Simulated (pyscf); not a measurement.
**F–C(F)(F)–O–SiH₃, singlet**

Gas-phase minimum from PySCF at ωB97X-D3(BJ)/def2-SVP, one conformer. 

SMILES: FC(F)(F)O[SiH3]
```xyz
9

F      2.1974     0.2978    -0.3467
C      1.6045    -0.7631     0.2159
F      2.5264    -1.7018     0.3961
F      0.7042    -1.2275    -0.6757
O      1.0249    -0.4494     1.3748
Si    -0.5345     0.2134     1.5662
H     -0.5331     0.7651     2.9400
H     -1.5507    -0.8582     1.4192
H     -0.7349     1.2755     0.5475
```

Bond lengths (Å): F1–C2 1.339, C2–F3 1.328, C2–F4 1.349, C2–O5 1.333, O5–Si6 1.705, Si6–H7 1.480, Si6–H8 1.484, Si6–H9 1.485. Angles (°): F1–C2–F3 108.0, F1–C2–F4 106.9, F1–C2–O5 111.8, F3–C2–F4 108.0, F3–C2–O5 110.5, F4–C2–O5 111.4, C2–O5–Si6 125.9, O5–Si6–H7 104.4, O5–Si6–H8 109.5, O5–Si6–H9 108.9, H7–Si6–H8 111.2, H7–Si6–H9 111.7, H8–Si6–H9 110.9.

Properties at ωB97X-D3(BJ)/def2-SVP:

```yaml
harmonic_wavenumbers_unscaled: 38, 112, 146, 405, 438, 544, 622, 634, 729, 751, 800, 959, 972, 975, 1031, 1242, 1295, 1379, 2297, 2303, 2324 cm⁻¹
zero_point_energy: 28.6 kcal/mol
rotational_symmetry_number: 1
Entropy of this conformer at 298 K and 1 atm, rigid rotor and harmonic oscillator, modes under 100 cm⁻¹ raised to 100: 339.6 J/(mol K)
dipole_moment: 2.30 D
```

Single-point totals, which compare only within one level:

```json
[
 {"level": "ωB97X-D3(BJ)/def2-TZVP", "total energy (hartree)": "-704.46836"},
 {"level": "PBE/def2-TZVP", "total energy (hartree)": "-703.83771"},
 {"level": "r²SCAN/def2-TZVP", "total energy (hartree)": "-704.19583"},
 {"level": "B3LYP-D3(BJ)/def2-TZVP", "total energy (hartree)": "-704.42949"},
 {"level": "PBE0-D3(BJ)/def2-TZVP", "total energy (hartree)": "-703.87288"},
 {"level": "M06-2X/def2-TZVP", "total energy (hartree)": "-704.23593"},
 {"level": "ωB97M-D3(BJ)/def2-TZVP", "total energy (hartree)": "-704.51859"}
]
```

The lowest mode is so soft that the shape along it may change with the basis. Soft torsions are taken as harmonic, which can shift the entropy by several J/(mol K).
